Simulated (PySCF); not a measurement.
Input for PySCF:
```python
from pyscf import gto, scf

mol = gto.Mole()
mol.atom = '''
    S     0.00815214   -0.00667796    0.11475350
    H    -0.52580220    1.06636048   -0.51777110
    H     1.09132467   -0.05802782   -0.69808507
    H    -0.69595671   -0.90148537   -0.62019990
'''
mol.basis = 'def2-tzvp'
mol.charge = 1
mol.verbose = 4
mol.build()

mf = scf.RHF(mol)
mf = mf.density_fit(auxbasis='def2-universal-jkfit')
mf.kernel()
```

What total energy does DF-HF/def2-TZVP run with PySCF give?

-398.987812 Ha

Estimate the nuclear repulsion energy that DF-HF/def2-TZVP returns for this input.

19.5455 Eh

What is the computed HOMO energy (DF-HF/def2-TZVP)?

-21.48 eV

What is the computed Mulliken (on the basis functions themselves) charges in atom order (DF-HF/def2-TZVP)?

S1 0.17, H2 0.28, H3 0.28, H4 0.28
